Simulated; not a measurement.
Species: Cs II. Configuration: [Kr] 4d10 5s1 5p6 5d1 (not the ground configuration).

Method: Dirac Kohn-Sham, PBEsol, spin-unpolarised, spherical densities, finite nucleus; open shells fill j = l - 1/2 first; Fermi nuclear charge, rms radius 4.8041 fm; computed with a radial shooting solver on a logarithmic mesh with Libxc functionals.

Energy parts (eV):
| part | energy |
|---|---|
| total | -211858.79 |
| kinetic | 225574.53 |
| electron-nucleus | -514740.51 |
| Hartree | 82455.02 |
| exchange-correlation | -5147.83 |

Orbitals (lengths in bohr, moments of r in powers of bohr; r(90%) holds 90 % of the orbital's charge):
| orbital | occ. | eigenvalue (eV) | r(90%) |
|---|---|---|---|
| 1s1/2 | 2 | -35761.60 | 0.0470 |
| 2s1/2 | 2 | -5616.324 | 0.173 |
| 2p1/2 | 2 | -5285.189 | 0.154 |
| 2p3/2 | 4 | -4933.175 | 0.162 |
| 3s1/2 | 2 | -1175.341 | 0.439 |
| 3p1/2 | 2 | -1036.920 | 0.434 |
| 3p3/2 | 4 | -969.4717 | 0.451 |
| 3d3/2 | 4 | -725.9310 | 0.426 |
| 3d5/2 | 6 | -711.6056 | 0.431 |
| 4s1/2 | 2 | -229.6359 | 1.00 |
| 4p1/2 | 2 | -179.9404 | 1.05 |
| 4p3/2 | 4 | -166.1252 | 1.09 |
| 4d3/2 | 4 | -85.2383 | 1.25 |
| 4d5/2 | 6 | -82.9406 | 1.27 |
| 5s1/2 | 1 | -35.1280 | 2.47 |
| 5p1/2 | 2 | -22.6301 | 2.86 |
| 5p3/2 | 4 | -20.8383 | 2.99 |
| 5d3/2 | 1 | -5.8815 | 5.17 |
| 5d5/2 | 0 | -5.7571 | 5.26 |

The highest occupied level is 5d3/2 at -5.882 eV. Summed over all electrons, <r^2> = 58.49 bohr^2, which gives a Langevin (diamagnetic) susceptibility term of -46.3 x 10^-6 cm^3/mol.

Run time: the run behind this took 0.12 s of wall time on one thread (processor not recorded).
